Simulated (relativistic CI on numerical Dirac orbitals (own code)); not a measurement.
## Forbidden lines of Pa37+

Computed by Dirac-Coulomb-Breit CI, orbitals from a KLI potential per configuration, a model potential for QED, unscaled Slater integrals (own radial code, finite nucleus).

Configurations in the expansion (outside the closed core [Ar] 3d10 4p6 4d10): 4s2 4f8, 4s2 4f7 5s, 4s2 4f6 5s2, 4s 4f9, 4f10, 4f9 5s. Levels of other configurations are missing.

```tsv
λ vac (Å)	Lower	Upper	Type	A (s⁻¹)	log gf
611.32	4s2 4f8 7F_6 [1]	4s2 4f8 3H_6 [22]	M1	2.55e+03	-5.73
658.06	4s2 4f8 7F_6 [1]	4s2 4f8 3I_7 [21]	M1	6.98e+02	-6.17
660.15	4s2 4f8 5D_4 [2]	4s2 4f8 5D_3 [24]	M1	2.41e+03	-5.96
703.64	4s2 4f8 7F_6 [1]	4s2 4f8 5G_5 [18]	M1	1.03e+04	-5.08
791.34	4s2 4f8 7F_6 [1]	4s2 4f8 5H_5 [13]	M1	9.11e+03	-5.03
791.43	4s2 4f8 5D_4 [2]	4s2 4f8 5G_5 [18]	M1	6.22e+03	-5.19
813.86	4s2 4f8 3P_2 [3]	4s2 4f8 5P_2 [25]	M1	4.06e+03	-5.70
840.16	4s2 4f8 5D_4 [2]	4s2 4f8 5G_3 [15]	M1	5.10e+03	-5.42
842.19	4s2 4f8 3P_2 [3]	4s2 4f8 5D_3 [24]	M1	3.11e+03	-5.63
883.13	4s2 4f8 7F_6 [1]	4s2 4f8 3I_7 [11]	M1	4.83e+03	-5.07
886.67	4s2 4f8 7F_5 [4]	4s2 4f8 3H_5 [26]	M1	1.30e+04	-4.77
1046.0	4s2 4f8 3P_2 [3]	4s2 4f8 3F_2 [19]	M1	5.12e+03	-5.38
1069.1	4s2 4f8 7F_6 [6]	4s2 4f8 3H_5 [26]	M1	6.94e+03	-4.88
1141.1	4s2 4f8 5D_4 [2]	4s2 4f8 3H_4 [9]	M1	1.39e+04	-4.61
1159.0	4s2 4f8 3P_2 [3]	4s2 4f8 5G_3 [15]	M1	2.03e+03	-5.54
1174.4	4s2 4f8 7F_6 [6]	4s2 4f8 3H_6 [22]	M1	2.20e+04	-4.23
1219.5	4s2 4f8 7F_1 [8]	4s2 4f8 7F_0 [27]	M1	3.76e+04	-5.08
1249.0	4s2 4f8 7F_5 [4]	4s2 4f8 7F_4 [16]	M1	2.50e+04	-4.28
1275.0	4s2 4f8 7F_6 [1]	4s2 4f8 7F_6 [6]	M1	1.50e+04	-4.32
1284.4	4s2 4f8 7F_3 [5]	4s2 4f8 7F_2 [20]	M1	2.00e+04	-4.61
1404.3	4s2 4f8 7F_3 [5]	4s2 4f8 3F_2 [19]	M1	4.06e+03	-5.22
1458.5	4s2 4f8 3H_4 [9]	4s2 4f8 3H_5 [26]	M1	2.04e+03	-5.14
1488.4	4s2 4f8 7F_5 [4]	4s2 4f8 5H_5 [13]	M1	2.01e+03	-5.13
1507.1	4s2 4f8 7F_3 [5]	4s2 4f8 7F_4 [16]	M1	4.52e+03	-4.86
1615.7	4s2 4f8 7F_3 [5]	4s2 4f8 5G_3 [15]	M1	1.84e+03	-5.30
1634.8	4s2 4f8 7F_6 [6]	4s2 4f8 3H_6 [17]	M1	2.05e+03	-4.97
1689.7	4s2 4f8 7F_6 [1]	4s2 4f8 7F_5 [4]	M1	6.76e+03	-4.50
1750.3	4s2 4f8 5D_4 [2]	4s2 4f8 7F_3 [5]	M1	8.85e+03	-4.55
2303.2	4s2 4f8 5D_4 [2]	4s2 4f8 7F_5 [4]	M1	1.51e+03	-4.88
2377.3	4s2 4f8 3P_2 [3]	4s2 4f8 7F_1 [8]	M1	5.60e+03	-4.85
```

Terms are leading LS components. Brackets give the number of a level in order of energy, since labels repeat. The list gives strong lines, with weight on those to low levels, among the lowest 200 of 2143 levels, so that lines to higher ones, which can be the strongest, are missing. Levels whose partners in the same complex of configurations lie outside the list can be far off, and so can their lines. Rates are taken at the computed energies, electric ones in the length gauge.

At this charge energies of transitions that change n are usually good to better than 1 %, and those within a shell (Δn = 0) to a few per cent. Terms inside the open d or f shell come out 10 to 20 % too wide with unscaled integrals.

LS names give the leading component of a level, which can be under half, so a name can repeat, a term be missing and a line seem to break the LS rules.

The run behind this needed 0.97 s (wall time) on one thread (processor not recorded).
